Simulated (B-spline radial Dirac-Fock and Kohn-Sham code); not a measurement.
**The Kα1 (K-L3) line from Ta to Fr**

These are calculated numbers from a B-spline atomic structure program; the model is ΔSCF Dirac-Fock with Breit, self-energy and vacuum polarisation, finite nucleus, configuration average. Free neutral atoms. Electron correlation is not included.

The screening constant σ is defined by E = 0.7500·Ry·(Z − σ)², the hydrogen-like form of Moseley's law.

```tsv
Z	element	computed (eV)	tabulated (eV)	√E	σ
73	Ta	57529.6	57535.3	239.85	-2.09
74	W	59314.9	59318.2	243.55	-2.24
75	Re	61136.6	61141.1	247.26	-2.40
76	Os	62995.0	62999.9	250.99	-2.57
77	Ir	64891.6	64895.8	254.74	-2.74
78	Pt	66826.4	66831.0	258.51	-2.93
79	Au	68800.4	68806.2	262.30	-3.11
80	Hg	70814.0	70818.4	266.11	-3.30
81	Tl	72868.6	72872.9	269.94	-3.50
82	Pb	74964.6	74969.3	273.80	-3.71
83	Bi	77103.2	77107.3	277.67	-3.93
84	Po	79284.7	79290.0	281.58	-4.15
85	At	?	?	?	?
86	Rn	83780.4	83787.0	289.45	-4.61
87	Fr	86098.9	86105.0	293.43	-4.86
```

Task: Estimate the missing row, At.

Result: Computed 81512.1 eV, tabulated 81517.0 eV, √E = 285.50, σ = -4.38.

Tabulated energies: xraylib 4.2 line table, elements in their standard states.
